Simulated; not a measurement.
A set of 12 reactions (group exchange), with CCSD(T)/CBS values in kJ/mol:

| reaction | ΔE |
| --- | --- |
| `CC[SeH]` + `[SeH][SiH2][SeH]` → `[SeH][SiH]([SeH])[SeH]` + `CC` | -110.7 |
| `[SiH3][SiH2]Cl` + `COCOC=O` → `O=C[SiH]([SiH3])Cl` + `COCO` | 45.1 |
| `[GaH2][N]1BC1` + `CBCO` → `C[B]([GaH2])CO` + `B1CN1` | 63.9 |
| `CB(C)CN` + `C#C` → `C#CB(C)C` + CH₃NH₂ | -52.5 |
| `C[B](C)[GeH3]` + `B/C=C/[SiH3]` → `CB/C=C/[SiH3]` + `C[BH][GeH3]` | 4.2 |
| `F[SiH]([SiH3])C[SiH3]` + `[NH2][AlH2]` → `[NH2][AlH][SiH](F)[SiH3]` + `C[SiH3]` | 10.8 |
| `O/C([SiH3])=C\Cl` + `C=CI` → `[SiH3]/C=C/I` + `O/C=C\Cl` | -5.7 |
| `[SeH]C1CO1` + `[SH][SnH2][SeH]` → `[SeH][SnH2][SeH]` + `SC1CO1` | -21.5 |
| `[CH3][AlH][C]1(O)BC1` + `COCS` → `[CH3][AlH][CH2]S` + `COC1(O)BC1` | -27.9 |
| `O=C(O)[SeH]` + `C=C[SiH2]O` → `O[SiH2]/C=C/[SeH]` + `O=CO` | 5.7 |
| `COCCC#N` + `CC` → `CCCCC#N` + CH₃OH | -41.5 |
| `C[SiH2]C(F)(F)F` + `FBF` → `C[SiH2]B(F)F` + `FC(F)F` | 0.1 |

Gas-phase electronic energies from the program, PBE0-D4/def2-TZVP geometries. CBS: MP2 limit from def2 TZ/QZ plus the TZ coupled-cluster correction, frozen cores. This one scheme is used for every species. Double bonds are as drawn, so ΔE can hold a change between cis and trans. Functionals use def2-TZVPP. B3LYP here is the variant with VWN-RPA as its local correlation; programs differ in this. Elements past krypton have def2 core potentials. For Ga, Ge, I, Se, Sn outer-core shells are correlated without core-valence functions, which leaves a few kJ/mol of doubt a bond. Scalar relativity is left out up to krypton. Each species was taken in one conformer, which may not be the lowest. Close contacts that the SMILES don't draw, and that count in the energies: O···Ga 2.33 Å in `C[B]([GaH2])CO`; S···Al 2.50 Å in `[CH3][AlH][CH2]S`.

Give the mean, mean absolute and largest difference (level minus CCSD(T)/CBS, kJ/mol) for: PBE-D4, B3LYP-D4, ωB97M-V, B2PLYP, r2SCAN, B3LYP, HF/def2-TZVPP, MP2/def2-TZVPP, SCS-MP2/def2-TZVPP, CCSD/def2-TZVPP, CCSD(T)/def2-TZVPP, MP2/def2-QZVPP, SCS-MP2/def2-QZVPP, HF/CBS(def2). (Best estimate.)

Computed: 
```
             level  mean  mean absolute  largest
            PBE-D4  -1.3            5.2    -14.9
          B3LYP-D4   1.2            2.9     10.8
           ωB97M-V   2.1            2.9      5.9
            B2PLYP   1.5            3.9      8.9
            r2SCAN   0.6            4.1     13.1
             B3LYP   0.9            5.5    -12.2
     HF/def2-TZVPP   2.0            8.8     27.4
    MP2/def2-TZVPP   1.6            3.3      8.7
SCS-MP2/def2-TZVPP   2.2            4.2     12.3
   CCSD/def2-TZVPP   0.9            3.3      6.6
CCSD(T)/def2-TZVPP   1.2            2.5      5.9
    MP2/def2-QZVPP   1.0            3.4      8.6
SCS-MP2/def2-QZVPP   1.6            3.2     12.5
      HF/CBS(def2)   2.4            8.8     30.3
```

The largest T1 diagnostic in the set is 0.016, for `O=CO` (customary mark 0.02).

CCSD(T)/CBS is a level of theory with its own doubt, and the functionals carry their triple-zeta basis error, so these figures describe this set and don't rank the functionals.

Wall-clock times of runs on species here (4 to 15 atoms): PBE-D4/def2-TZVPP single point (47 runs), 0.4 to 5.5 s each on 2 to 4 threads, plus one NVIDIA H100 GPU for 3 of the runs; B3LYP-D4/def2-TZVPP single point (47 runs), 0.45 to 12 s each on 2 to 4 threads, plus one NVIDIA H100 GPU for 3 of the runs; wB97M-V/def2-TZVPP single point (47 runs), 1.1 to 25 s each on 2 to 4 threads, plus one NVIDIA H100 GPU for 3 of the runs; MP2/def2-QZVPP single point (36 runs), 3.7 to 55 s each on 2 to 4 threads, plus one NVIDIA H100 GPU for 4 of the runs; CCSD(T)/def2-TZVPP single point (47 runs), 1.1 s to 13 min each on 2 to 4 threads, plus one NVIDIA H100 GPU for 6 of the runs; PBE0-D4/def2-TZVP vibrational analysis (33 runs), 6 s to 4 min each on 2 to 4 threads, plus one NVIDIA H100 GPU for 2 of the runs. They ran on various AMD EPYC, Arm Neoverse and Intel Xeon processors (where recorded). Some hosts and some GPUs were shared with other jobs. The program was a development build.
